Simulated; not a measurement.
Rf, configuration [Rn] 5f13 6d5 (not the ground configuration). All-electron calculation, Dirac Kohn-Sham, BLYP, spin-unpolarised, spherical densities, finite nucleus; open shells are shared between the two j in proportion to 2j + 1; Fermi nuclear charge, rms radius 5.95 fm (estimated from 0.836 A^(1/3) + 0.57 fm). Program: a radial shooting solver on a logarithmic mesh with Libxc functionals.

X-ray form factor f0, the Fourier transform of the density (f0(0) = 104):

| sin(theta)/lambda (1/angstrom) | f0 (electrons) |
|---|---|
| 0.05 | 102.442 |
| 0.1 | 98.684 |
| 0.15 | 94.020 |
| 0.2 | 89.084 |
| 0.25 | 84.150 |
| 0.3 | 79.378 |
| 0.4 | 70.681 |
| 0.5 | 63.321 |
| 0.6 | 57.205 |
| 0.8 | 47.820 |
| 1 | 41.022 |
| 1.25 | 34.699 |
| 1.5 | 29.700 |
| 2 | 21.919 |

The run behind this took 0.23 s of wall time on one thread (processor not recorded).
